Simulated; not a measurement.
A set of 12 reactions (substitution), with CCSD(T)/CBS values in kJ/mol:

| reaction | ΔE |
| --- | --- |
| `C=C(N)Br` + HCl → `C=C(N)Cl` + HBr | 3.7 |
| `C[CH2][Zn][CH2]C` + `C[SiH](O)F` → `CCO[SiH](C)F` + `C[CH2][ZnH]` | 54.3 |
| `BBCOC` + H–F → `COCF` + `BB` | 47.4 |
| `C[O][GeH]([F])[O]C` + `S[SiH2]S` → `CS[SiH2]S` + `C[O][GeH]([OH])[F]` | -53.1 |
| `COC1=C(F)C1` + `[SH][Sn][Cl]` → `C[S][Sn][Cl]` + `OC1=C(F)C1` | -31.8 |
| `CC#C[SiH3]` + `O[Si](F)(Cl)Cl` → `CO[Si](F)(Cl)Cl` + `C#C[SiH3]` | 78.0 |
| `CC1N[SiH2]1` + H₂S → `SC1N[SiH2]1` + CH₄ | -4.9 |
| `O[CH](F)[GeH2][F]` + CH₃NH₂ → `CNC(O)F` + `[F][GeH3]` | -17.8 |
| `BC[SiH2][NH][AlH2]` + `OCO` → `BCOCO` + `[AlH2][NH][SiH3]` | 107.9 |
| `[SiH3]C1O[SiH2]1` + H₂Te → `[TeH]C1O[SiH2]1` + SiH₄ | 24.3 |
| `N=C(O)O` + `[NH2][AlH2]` → `N=C(O)[NH][AlH2]` + H₂O | -24.7 |
| `[SiH3]C(Cl)Br` + HBr → `[SiH3]C(Br)Br` + HCl | -11.8 |

Isolated molecules relaxed with PBE0-D4/def2-TZVP; ΔE leaves out vibrations. CBS: MP2 limit from def2 TZ/QZ plus the TZ coupled-cluster correction, frozen cores. This one scheme is used for every species. Functionals use def2-TZVPP. B3LYP here is the variant with VWN-RPA as its local correlation; programs differ in this. def2 core potentials past Kr. For Br, Ge, Sn, Te outer-core shells are correlated without core-valence functions, which leaves a few kJ/mol of doubt a bond. Scalar relativity is left out up to krypton. Each species was taken in one conformer, which may not be the lowest.

(1) Give the mean, mean absolute and largest difference (level minus CCSD(T)/CBS, kJ/mol) for: PBE-D4, PBE0-D4, B3LYP-D4, ωB97M-V, B2PLYP, PBE, HF/def2-TZVPP, MP2/def2-TZVPP, SCS-MP2/def2-TZVPP, HF/def2-QZVPP, MP2/def2-QZVPP, SCS-MP2/def2-QZVPP, MP2/CBS(def2), CCSD/CBS(def2). (Best estimate.)

The largest T1 diagnostic in the set is 0.015, for `C[S][Sn][Cl]` (customary mark 0.02).

CCSD(T)/CBS is a level of theory with its own doubt, and the functionals carry their triple-zeta basis error, so these figures describe this set and don't rank the functionals.

## Answers

(1) The program gave:
```tsv
level	mean	mean absolute	largest
PBE-D4	-0.4	3.8	7.4
PBE0-D4	0.0	3.8	8.3
B3LYP-D4	-1.6	5.0	-12.8
ωB97M-V	-0.3	4.8	-9.4
B2PLYP	-0.3	4.3	-11.7
PBE	0.5	4.5	11.9
HF/def2-TZVPP	-2.4	14.6	-31.8
MP2/def2-TZVPP	0.7	3.2	5.9
SCS-MP2/def2-TZVPP	-0.4	3.0	-7.1
HF/def2-QZVPP	-2.5	14.6	-31.5
MP2/def2-QZVPP	0.6	4.4	8.6
SCS-MP2/def2-QZVPP	-0.4	1.5	-3.7
MP2/CBS(def2)	0.6	5.5	10.6
CCSD/CBS(def2)	0.4	1.5	3.1
```

Wall times of runs on species here (2 to 15 atoms): PBE-D4/def2-TZVPP single point (46 runs), 0.2 to 5 s each on 2 to 4 threads, plus one NVIDIA H100 GPU for 3 of the runs; CCSD(T)/def2-QZVPP single point (11 runs), 0.75 to 77 s each on 2 threads, plus one NVIDIA H100 GPU for 2 of the runs; MP2/def2-QZVPP single point (33 runs), 3.2 to 32 s each on 2 to 4 threads, plus one NVIDIA H100 GPU for 3 of the runs; PBE0-D4/def2-TZVP vibrational analysis (31 runs), 0.8 s to 3.3 min each on 2 to 4 threads, plus one NVIDIA H100 GPU for one of the runs. They ran on various AMD EPYC, Arm Neoverse and Intel Xeon processors (where recorded). Some hosts and some GPUs were shared, and the program was a development build.
